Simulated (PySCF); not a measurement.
[C5H4F3NO]+: g tensor and hyperfine couplings

C5H4F3NO (charge +1 and doublet state).
Z-matrix (Å and degrees, GFN2-xTB geometry), rows numbered from 1:
```
N 
C   1  1.3304
O   2  1.2152  1  125.17
C   2  1.5012  1  115.25  3   179.44
C   4  1.3537  2  120.38  1  -179.99
C   5  1.4264  4  122.71  2  -179.69
F   6  1.3228  5  118.82  4    -0.08
C   6  1.3789  5  124.14  4   179.95
F   8  1.2888  6  124.15  5   179.64
F   8  1.2945  6  122.51  5    -0.02
H   1  1.0132  2  118.53  3    -0.20
H   1  1.0086  2  123.41  3  -179.26
H   4  1.0827  2  117.34  1    -0.71
H   5  1.0845  4  119.86  2     0.03
```

The hyperfine couplings belong to this conformer and change with its torsions.

The species is `C(F)(=C([CH][CH+]C(=O)N)F)F` [radical] (charge +1).

Method used: UKS B3LYP, pcH-1 on C F H N O, non-relativistic, mean-field spin-orbit, GIAO (PySCF). Geometry: GFN2-xTB, one conformer, isolated ion. GFN2-xTB frequencies show an imaginary mode (224i cm⁻¹), so this geometry is no minimum at that level. The geometry wasn't refined by DFT: couplings that depend on bond lengths, twists or pyramidal angles can differ widely from those at the functional's own minimum, by a factor of two or more for some ions and for spin on atoms past the first row. No stability test was run, so a lower SCF solution isn't excluded.

- g1, g2, g3: 2.00211, 2.00584, 2.02229
- g_iso: 2.01008
- Form of g: rhombic: the two nearest values differ by 18 % of g3 − g1
- ⟨S²⟩: 0.7681 (exact 0.7500)
- α and β electrons: 38, 37
- HOMO–LUMO gap, α and β orbitals: 4.17, 1.24 eV
- Basis functions: 290

Isotropic coupling and dipolar principal values T1 to T3, in mT; ρ(0) is the spin density at the nucleus (MHz turned into mT with g_iso):

```tsv
atom	isotope	a_iso	T1	T2	T3	Mulliken spin population	ρ(0) (bohr⁻³)
N1	14N	-0.07	-0.11	0.05	0.06	-0.03	-0.0059
C2	13C	-0.64	-0.24	0.07	0.17	-0.06	-0.0161
O3	17O	-0.37	-1.88	0.93	0.95	0.17	0.0171
C4	13C	1.07	-1.11	-1.11	2.22	0.40	0.0269
C5	13C	-0.57	-0.12	0.02	0.10	-0.02	-0.0143
C6	13C	-0.01	-0.62	-0.49	1.11	0.14	-0.0002
F7	19F	1.14	-2.82	-2.54	5.36	0.03	0.0077
C8	13C	0.67	-1.14	-1.08	2.22	0.28	0.0168
F9	19F	2.41	-5.02	-4.59	9.61	0.05	0.0161
F10	19F	2.32	-4.84	-4.37	9.21	0.04	0.0155
H11	1H	0.04	-0.07	-0.03	0.10	0.00	0.0002
H12	1H	0.07	-0.11	-0.05	0.15	0.00	0.0004
H13	1H	-0.86	-0.48	-0.09	0.57	-0.01	-0.0054
H14	1H	-0.01	-0.16	0.01	0.15	0.00	0.0000
```

Largest spin populations (Mulliken): C4 (+0.40), C8 (+0.28), O3 (+0.17) and C6 (+0.14).

The SMILES `NC(=O)[CH+][CH]C(F)=C(F)F` draws the unpaired electron on C5, whose computed spin population is only -0.02.

Axes: g1 is normal to the molecular plane and g3 points within 6° of the C2–O3 bond.

Under fast tumbling the dipolar parts average out, and these isotropic splittings remain (the largest six): 1 × 19F (F9, I = 1/2, 2 lines) with 2.41 mT, 1 × 19F (F10, I = 1/2, 2 lines) with 2.32 mT, 1 × 19F (F7, I = 1/2, 2 lines) with 1.14 mT, 1 × 1H (H13, I = 1/2, 2 lines) with 0.86 mT, 1 × 1H (H12, I = 1/2, 2 lines) with 0.07 mT and 1 × 14N (N1, I = 1, 3 lines) with 0.07 mT.

H11 and H12 aren't averaged: N1 is flat or nearly so (angle sum 360°), and its turn about the short N1–C2 bond (1.33 Å) is taken as slow.

The 17O coupling of O3 (-10.4 MHz) shows only in satellite lines or after enrichment, since that isotope makes up about 0.038 % of natural oxygen.

The 13C coupling of C4 (30.2 MHz) shows only in satellite lines or after enrichment, since that isotope makes up about 1.07 % of natural carbon.

The PySCF run behind this (14 atoms in its input) took 1.8 min on one thread of Arm Neoverse V1, with a peak memory of 1.1 GiB. The host was shared with other jobs, which can slow a run.
